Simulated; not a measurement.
Valence configurations of Th+ (all share [Rn]). Method: scalar-relativistic Kohn-Sham, r2SCAN, spin-unpolarised, spherical densities, finite nucleus; meta-GGA in the generalised Kohn-Sham scheme; Fermi nuclear charge, rms radius 5.7848 fm; computed with a radial shooting solver on a logarithmic mesh with Libxc functionals. Energies are relative to 6d1 7s2; eigenvalues in eV.

valence,E (eV),e(5f),e(6d),e(7p),e(7s)
5f1 7s2,-0.496,-7.868,-,-,-9.552
6d1 7s2,0.000,-,-9.405,-,-10.141
5f0.5 6d1 7s1.5,0.034,-8.617,-8.434,-,-9.480
6d1.5 7s1.5,0.381,-,-8.967,-,-9.753
6d2 7s1,0.771,-,-8.524,-,-9.306
6d3,1.569,-,-7.618,-,-
6d0.5 7s2 7p0.5,1.940,-,-10.313,-6.313,-10.817
5f1 6d2,1.978,-5.475,-6.719,-,-
7s2 7p1,4.015,-,-,-6.873,-11.441
6d1 7s1 7p1,4.347,-,-10.310,-6.459,-10.689

NIST lists [Rn] 6d1 7s2 as the ground configuration; this level of theory puts 5f1 7s2 lower, by 0.496 eV. The energies are those of spherical spin-averaged densities, not of single terms.

Time and hardware: 10 timed runs behind this took 0.16 to 0.21 s of wall time each (median 0.18 s), on one thread (processor not recorded).
